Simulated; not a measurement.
Reactions of C$_{2}$H$_{5}$BClF (`CBC(F)Cl`).

Calculated with an electronic-structure code (gas phase, PBE0-D4/def2-TZVP geometries, no zero-point term in ΔE). CBS: MP2 limit from def2 TZ/QZ plus the TZ coupled-cluster correction, frozen cores. This one scheme is used for every species. Functionals use def2-TZVPP. Elements past krypton have def2 core potentials. For I outer-core shells are correlated without core-valence functions, which leaves a few kJ/mol of doubt a bond. One conformer a species, not always the lowest. Close contacts that the SMILES don't draw, and that count in the energies: Cl···B 2.39 Å in `CBC(F)Cl`; Cl···B 2.15 Å in `BC(F)Cl`; Cl···B 2.30 Å in `CBC(C)Cl`; S···B 2.13 Å in `CB[SiH](O)S`.

```csv
reaction,PBE0-D4 (kcal/mol),MP2/CBS(def2) (kcal/mol),HF/CBS(def2) (kcal/mol),r2SCAN-D4 (kcal/mol),CCSD(T)/CBS(def2) (kcal/mol)
`CBC(F)Cl` + `CCCC(=O)O` → `CC(C)CC(=O)O` + `BC(F)Cl`,11.1,10.2,14.1,11.4,10.7
`CBC(F)Cl` + CH₃NH₂ → `CBNC` + `FCCl`,-32.6,-33.4,-35.6,-32.0,-33.2
`CBC(F)Cl` + `CC(O)S` → `OBC(F)Cl` + `CC(C)S`,-40.5,-43.8,-43.8,-40.3,-42.7
`CBC(F)Cl` + HI → `CBI` + `FCCl`,-15.4,-18.4,-18.8,-14.6,-16.6
`CBC(F)Cl` + CH₄ → `CBC(C)Cl` + H–F,-8.5,-13.6,-4.9,-5.9,-11.1
`CBC(F)Cl` + `O[SiH2]S` → `CB[SiH](O)S` + `FCCl`,6.6,9.3,20.8,8.7,10.1
`CBC(F)Cl` + `NBS` → `CNBS` + `BC(F)Cl`,19.6,20.6,21.3,20.4,20.2
`CBC(F)Cl` + `C[SiH2]F` → `C[Si@H](F)[C@@H](F)Cl` + `BC`,7.9,7.0,5.6,8.2,6.9
`CBC(F)Cl` + `[NH2][AlH2]` → `CB[NH][AlH2]` + `FCCl`,-25.7,-25.3,-25.3,-24.9,-25.3
`CBC(F)Cl` + silanol → `CB[SiH2]O` + `FCCl`,8.3,10.7,7.3,10.0,9.2
```

Largest T1 diagnostic: 0.013, for `CCCC(=O)O`.

Wall times of runs on species here (2 to 17 atoms): PBE0-D4/def2-TZVPP single point (26 runs), 0.15 to 7 s each on 2 to 4 threads, plus one NVIDIA H100 GPU for 2 of the runs; PBE0-D4/def2-TZVP vibrational analysis (20 runs), 1.2 s to 3.1 min each on 2 to 4 threads. They ran on various AMD EPYC, Arm Neoverse and Intel Xeon processors (where recorded). Some hosts and some GPUs were shared with other jobs. The program was a development build.
